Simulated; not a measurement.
Results of a calculation; reference values are marked as such.
Orbital eigenvalues (eV) of neutral francium, [Rn] 7s1, at several levels of relativity; Dirac values are averaged over j with weights 2j + 1. Spin-unpolarised spherical Kohn-Sham, PBE, point nucleus unless stated (finite: rms radius 5.6951 fm), a radial shooting solver on a logarithmic mesh with Libxc functionals. A level marked "c x" has the speed of light scaled by that factor.

shell  non-rel.    Dirac  Dirac, finite nucleus  Dirac, c x 2  change of magnitude, last against first (%)
3p      -3500.1  -3805.2                -3805.2       -3566.0                                        +1.88
3d      -3022.8  -2994.0                -2994.2       -3017.5                                        -0.17
4s      -895.51  -1103.2                -1102.2       -937.51                                        +4.69
4p      -780.33  -852.30                -852.34       -795.67                                        +1.97
4d      -566.54  -553.32                -553.38       -563.81                                        -0.48
4f      -273.19  -242.88                -242.92       -266.04                                        -2.62
5s      -177.31  -220.74                -220.50       -185.96                                        +4.88
5p      -135.41  -145.73                -145.75       -137.53                                        +1.57
5d      -64.201  -57.222                -57.239       -62.626                                        -2.45
6s      -22.751  -28.254                -28.217       -23.799                                        +4.61
6p      -12.593  -12.520                -12.525       -12.546                                        -0.37
7s      -1.9479  -2.1719                -2.1702       -1.9871                                        +2.01

Time and hardware: 4 timed runs behind this took 0.17 to 0.27 s of wall time each, on one thread (processor not recorded).
